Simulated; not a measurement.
The numbers below are computed, except where a source is named.
All-electron atom: Mt in [Rn] 5f14 6d7 7d2 (a chosen configuration; the ground configuration is not known).

Code: a radial shooting solver on a logarithmic mesh with Libxc functionals. Model: scalar-relativistic Kohn-Sham, PBE, spin-polarised, spherical densities, point nucleus; open shells are filled with parallel spins first (spin-orbit coupling, left out, can overturn this in heavy ions).

Energy parts (eV):
part                       energy
total                 -1189177.37
kinetic                1561027.18
electron-nucleus      -3158237.05
Hartree                 425692.29
exchange-correlation    -17659.78

Orbitals (lengths in bohr, moments of r in powers of bohr):
orbital  occ.  eigenvalue (eV)      <r>   <1/r>
1s down     1        -179649.5  0.01026   178.3
1s up       1        -179649.5  0.01026   178.3
2s up       1        -36095.92  0.04311   41.93
2s down     1        -36095.83  0.04311   41.93
2p up       3        -27457.47  0.04307   30.22
2p down     3        -27457.38  0.04307   30.22
3s up       1        -9596.375   0.1124   14.97
3s down     1        -9596.342   0.1124   14.97
3p up       3        -7286.882   0.1216   11.81
3p down     3        -7286.848   0.1216   11.81
3d up       5        -5839.930   0.1120   10.68
3d down     5        -5839.866   0.1120   10.68
4s up       1        -2699.681   0.2401   6.535
4s down     1        -2699.606   0.2401   6.535
4p up       3        -1953.532   0.2683   5.345
4p down     3        -1953.466   0.2683   5.345
4d up       5        -1402.471   0.2770   4.792
4d down     5        -1402.392   0.2770   4.792
4f up       7        -879.0301   0.2640   4.439
4f down     7        -878.9546   0.2640   4.439
5s up       1        -683.4778   0.4770   3.074
5s down     1        -683.2951   0.4770   3.074
5p up       3        -438.1521   0.5509   2.522
5p down     3        -437.9963   0.5510   2.521
5d up       5        -240.5323   0.6252   2.145
5d down     5        -240.3841   0.6250   2.145
6s up       1        -122.8475   0.9971   1.363
6s down     1        -122.1216   0.9934   1.369
6p up       3         -60.6495    1.261   1.036
5f up       7         -59.4360   0.7771   1.677
6p down     3         -59.2092    1.254   1.044
5f down     7         -59.0975   0.7739   1.682
7s up       0         -16.4455    2.444  0.5196
6d up       5         -15.4791    1.848  0.6913
7s down     0         -14.8225    2.500  0.5071
6d down     2         -13.5651    1.868  0.6882
7p up       0          -6.3868    3.638  0.3460
7p down     0          -5.5019    3.668  0.3370
7d up       2          -1.3626    7.205  0.1667

The highest occupied level is 7d up at -1.363 eV. The configuration is held as typed, so some empty levels lie below it. Summed over all electrons, <r^2> = 177.2 bohr^2, which gives a Langevin (diamagnetic) susceptibility term of -140 x 10^-6 cm^3/mol. The density falls to 0.001 e/bohr^3 at r = 4.86 bohr.

The calculation behind this took 0.57 s on one thread (processor not recorded).
